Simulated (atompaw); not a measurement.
Plane-wave convergence, PAW (atompaw) potential for berkelium (Bk)

atompaw 4.2.0.5 input, output lines left out:

```
Bk 97
GGA-PBESOL scalarrelativistic loggrid 2001 logderivrange -6 5 276
7 7 6 5 0 0
7 1 0
6 2 0
5 3 9
0 0 0
c
c
c
c
c
v
v
c
c
c
c
v
v
c
c
c
v
c
v
3
3.00 2.75 2.65 2.60
n
n
y
5.3
n
y
0.55
n
custom rrkj gramschmidtortho sinc
bessel
1.55
2.35
2.80
3.00
3.00
3.00
1.05
1.05
```

The pseudo-atom Hamiltonian at the reference potential is diagonalised in spherical Bessel functions j_l(qr) that vanish at 20 bohr, with q² up to the cutoff. All-electron valence levels (Ry): 6s -4.0082, 7s -0.2917, 6p -1.7481, 7p -0.0632, 6d -0.0675, 5f -0.2648.

How do the lowest levels (Ry) of each channel move with the cutoff, and are there ghosts?

```csv
cutoff (Ry),s #1,s #2,p #1,p #2,p #3,d #1,f #1,f #2,Σ f·Δε (mRy)
8,-3.9801,-0.2572,-1.7437,-0.0467,0.0641,-0.0638,0.0990,0.2125,3424.3
18,-4.0067,-0.2914,-1.7480,-0.0628,0.0564,-0.0675,0.0990,0.2122,3276.4
35,-4.0079,-0.2917,-1.7481,-0.0631,0.0563,-0.0675,0.0989,0.2118,3272.8
55,-4.0080,-0.2917,-1.7481,-0.0631,0.0563,-0.0675,0.0988,0.2090,3271.2
90,-4.0081,-0.2917,-1.7481,-0.0631,0.0563,-0.0675,-0.1989,0.0992,592.1
140,-4.0081,-0.2917,-1.7481,-0.0631,0.0563,-0.0675,-0.2630,0.0992,15.0
230,-4.0081,-0.2917,-1.7481,-0.0631,0.0563,-0.0675,-0.2645,0.0992,1.6
400,-4.0081,-0.2917,-1.7481,-0.0631,0.0563,-0.0675,-0.2646,0.0992,0.0
```

Result: no extra level below or beside the all-electron valence levels (s, p, d, f tested); 10 mRy is reached at 180 Ry and 1 mRy at 300 Ry.

Time and hardware: the atompaw run behind this needed 29 s of wall time on one thread (processor not recorded).
